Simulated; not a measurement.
Values are calculated unless marked as measured or tabulated.
Species: the radon ion Rn7+. Configuration: [Xe] 4f14 5d10 6s1 (the NIST ground configuration).

Level of theory: scalar-relativistic Kohn-Sham, BLYP, spin-polarised, spherical densities, finite nucleus; open shells are filled with parallel spins first (spin-orbit coupling, left out, can overturn this in heavy ions); Fermi nuclear charge, rms radius 5.6915 fm (a radial shooting solver on a logarithmic mesh with Libxc functionals).

Energy parts (hartree):
total: -23537.3744
kinetic: 26972.3478
electron-nucleus: -58781.5918
Hartree: 8689.6723
exchange-correlation: -417.8027

Orbitals (lengths in bohr, moments of r in powers of bohr; r(max) is where P^2 peaks):
orbital,occ.,eigenvalue (hartree),r(max)
1s up,1,-3625.291,0.009128
1s down,1,-3625.289,0.009128
2s up,1,-662.8664,0.05342
2s down,1,-662.8653,0.05342
2p up,3,-562.8458,0.04490
2p down,3,-562.8447,0.04490
3s up,1,-164.9881,0.1508
3s down,1,-164.9869,0.1508
3p up,3,-136.6913,0.1519
3p down,3,-136.6900,0.1519
3d up,5,-109.5081,0.1239
3d down,5,-109.5070,0.1239
4s up,1,-41.75428,0.3374
4s down,1,-41.75230,0.3374
4p up,3,-32.48373,0.3576
4p down,3,-32.48153,0.3576
4d up,5,-22.27912,0.3621
4d down,5,-22.27663,0.3621
4f up,7,-11.15631,0.3205
4f down,7,-11.15365,0.3205
5s up,1,-10.56172,0.7188
5s down,1,-10.55669,0.7189
5p up,3,-7.83997,0.7991
5p down,3,-7.83290,0.7991
5d up,5,-4.80407,0.9292
5d down,5,-4.78861,0.9278
6s up,1,-3.64119,1.554
6s down,0,-3.60027,1.552
6p up,0,-2.91209,1.798
6p down,0,-2.87634,1.803
7s up,0,-1.85661,2.983

The highest occupied level is 6s up at -99.082 eV. Spin moment in Bohr magnetons: 1. The density falls to 0.001 e/bohr^3 at r = 2.79 bohr.

Cost: the calculation behind this took 0.29 s (wall time) on one thread (processor not recorded).
